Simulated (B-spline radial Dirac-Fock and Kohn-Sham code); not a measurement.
**X-ray emission lines of Es⁺**

System: einsteinium as Es⁺, configuration [Rn] 5f9 6d2 7s1 (an excited configuration).

These are calculated numbers from a radial finite-basis atomic code; the model is ΔSCF Dirac-Fock with Breit, self-energy and vacuum polarisation, finite nucleus, configuration average. A line energy is the difference of two single-hole energies; the list is a selection of electric-dipole transitions between resolved j subshells. Correlation and solid-state effects are left out.

| line | energy (eV) | wavelength (Å) |
| --- | --- | --- |
| Kβ2' (K-N3) | 137051.2 | 0.090466 |
| Kβ2'' (K-N2) | 136697.6 | 0.090700 |
| Kβ1 (K-M3) | 133121.7 | 0.093136 |
| Kβ3 (K-M2) | 131824.4 | 0.094053 |
| Kα1 (K-L3) | 118009.0 | 0.10506 |
| Kα2 (K-L2) | 112527.7 | 0.11018 |
| Lγ4 (L1-O3) | 26524.0 | 0.46744 |
| Lγ6 (L2-O4) | 25718.1 | 0.48209 |
| Lγ3 (L1-N3) | 25451.4 | 0.48714 |
| Lγ2 (L1-N2) | 25097.9 | 0.49400 |
| Lγ1 (L2-N4) | 24830.3 | 0.49933 |
| Lγ5 (L2-N1) | 23974.7 | 0.51715 |
| Lβ3 (L1-M3) | 21522.0 | 0.57608 |
| Lβ1 (L2-M4) | 21244.4 | 0.58361 |
| Lβ5 (L3-O5) | 20250.3 | 0.61226 |
| Lβ4 (L1-M2) | 20224.7 | 0.61303 |
| Lβ7 (L3-O1) | 19943.6 | 0.62168 |
| Lβ2 (L3-N5) | 19412.1 | 0.63870 |
| Lβ15 (L3-N4) | 19348.9 | 0.64078 |
| Lη (L2-M1) | 18874.7 | 0.65688 |
| Lβ6 (L3-N1) | 18493.4 | 0.67043 |
| Lα1 (L3-M5) | 16011.4 | 0.77435 |
| Lα2 (L3-M4) | 15763.0 | 0.78655 |
| Lℓ (L3-M1) | 13393.4 | 0.92571 |
| Mγ (M3-N5) | 4299.4 | 2.8838 |
| Mβ (M4-N6) | 4054.9 | 3.0576 |
| Mα1 (M5-N7) | 3823.4 | 3.2427 |
| Mα2 (M5-N6) | 3806.6 | 3.2571 |
| Mζ1 (M5-N3) | 3030.8 | 4.0909 |
| Mζ2 (M4-N2) | 2925.5 | 4.2380 |
